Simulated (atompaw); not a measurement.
# Scattering properties, PAW (atompaw) potential for Ba

atompaw 4.2.0.5 input, output lines left out:

```
Ba 56
LDA-PW scalarrelativistic loggrid 2001 logderivrange -5 5 251
6 6 5 0 0 0
6 0 1.75
6 1 0.25
5 2 0
0 0 0
c
c
c
c
v
v
c
c
c
v
v
c
c
v
2
3.00 2.70 2.70 2.70
n
n
y
0.2
n
bloechl sinc
bessel
```

The phase is arctan(r·u′/u) with u = r·R(r), unwrapped; energies in Ry, scanned from -5 to 5 Ry. A pole is an energy at which the radial function vanishes at the test radius. The pseudo phase is shifted by a multiple of π to meet the all-electron one at the reference energy, and phase errors are pseudo minus all-electron; the curves can meet again beyond the range given. Levels narrower than the energy grid can be missing from the lists of poles.

Q: For each channel, where are the poles, and over which energies does the pseudopotential scatter like the atom?

A:

```csv
channel,radius (bohr),reference energy (Ry),"poles, all-electron","poles, pseudo",unbroken range about the reference energy with phases within 0.05 rad,phase error 1 Ry above the reference energy (rad)
s,3.01,-0.26,"-2.37, 3.22","-2.37, 3.01",below 4.2,-0.010
p,3.01,-0.10,"-1.09, 4.43","-1.09, 4.30",the whole range,-0.001
d,3.01,-0.17,0.88,"0.83, 1.14",below 0.9,-0.012
```

Phases in the d channel:

| E (Ry) | all-electron | pseudo |
| --- | --- | --- |
| -5.00 | 1.417 | 1.415 |
| -4.76 | 1.412 | 1.410 |
| -4.52 | 1.408 | 1.406 |
| -4.28 | 1.403 | 1.401 |
| -4.04 | 1.397 | 1.395 |
| -3.80 | 1.391 | 1.389 |
| -3.56 | 1.384 | 1.382 |
| -3.32 | 1.376 | 1.374 |
| -3.08 | 1.367 | 1.365 |
| -2.84 | 1.357 | 1.355 |
| -2.60 | 1.345 | 1.343 |
| -2.36 | 1.331 | 1.329 |
| -2.12 | 1.314 | 1.312 |
| -1.88 | 1.293 | 1.291 |
| -1.64 | 1.265 | 1.263 |
| -1.40 | 1.228 | 1.226 |
| -1.16 | 1.173 | 1.171 |
| -0.92 | 1.086 | 1.085 |
| -0.68 | 0.925 | 0.923 |
| -0.44 | 0.552 | 0.551 |
| -0.20 | -0.310 | -0.310 |
| 0.04 | -1.031 | -1.031 |
| 0.28 | -1.321 | -1.321 |
| 0.52 | -1.458 | -1.459 |
| 0.76 | -1.540 | -1.547 |
| 1.00 | -1.598 | -1.986 |
| 1.24 | -1.644 | -4.746 |
| 1.48 | -1.686 | -4.790 |
| 1.72 | -1.728 | -4.824 |
| 1.96 | -1.775 | -4.855 |
| 2.20 | -1.831 | -4.886 |
| 2.44 | -1.908 | -4.919 |
| 2.68 | -2.024 | -4.955 |
| 2.92 | -2.226 | -4.998 |
| 3.16 | -2.634 | -5.051 |
| 3.40 | -3.343 | -5.119 |
| 3.64 | -3.929 | -5.211 |
| 3.88 | -4.222 | -5.345 |
| 4.12 | -4.373 | -5.548 |
| 4.36 | -4.464 | -5.860 |
| 4.60 | -4.524 | -6.289 |
| 4.84 | -4.567 | -6.719 |

The atompaw run behind this took 5.4 s of wall time on one thread (processor not recorded).
